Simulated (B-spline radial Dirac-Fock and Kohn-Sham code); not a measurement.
# Relativistic shifts of the levels of Md⁶⁺

System: mendelevium as Md⁶⁺ in the configuration [Rn] 5f9.

Both columns are ΔSCF binding energies of the configuration average from a radial atomic solver: non-relativistic Hartree-Fock with a point nucleus, and Dirac-Fock with a finite nucleus and the Coulomb interaction alone, averaged over the two j levels with weights 2j+1.

```
shell  Hartree-Fock (eV)  Dirac-Fock (eV)  shift (eV)  shift (%)
   1s           122702.8         146649.7   +23946.84     +19.52
   2s            21915.0          28649.6    +6734.66     +30.73
   2p            21244.9          23589.0    +2344.07     +11.03
   3s             5822.9           7582.5    +1759.61     +30.22
   3p             5489.5           6169.6     +680.07     +12.39
   3d             4872.8           4840.7      -32.16      -0.66
   4s             1643.1           2141.2     +498.13     +30.32
   4p             1482.8           1668.8     +186.02     +12.55
   4d             1184.5           1171.6      -12.93      -1.09
   4f              766.7            709.3      -57.39      -7.49
   5s              447.3            578.4     +131.10     +29.31
   5p              379.1            422.2      +43.08     +11.36
   5d              256.4            248.2       -8.16      -3.18
   5f              110.6            97.37      -13.24     -11.97
   6s              126.3            154.7      +28.33     +22.42
   6p              101.9            109.3       +7.41      +7.28
```

Relativity binds 1s, 2s, 2p, 3s, 3p, 4s, 4p, 5s, 5p, 6s, 6p more strongly, among those listed most of all 2s in relative terms, and 3d, 4d, 4f, 5d, 5f more weakly, because the contracted s and p shells screen the nucleus better.

Values without a named source are computed, but for edge energies of neutral atoms, which are taken from tables.
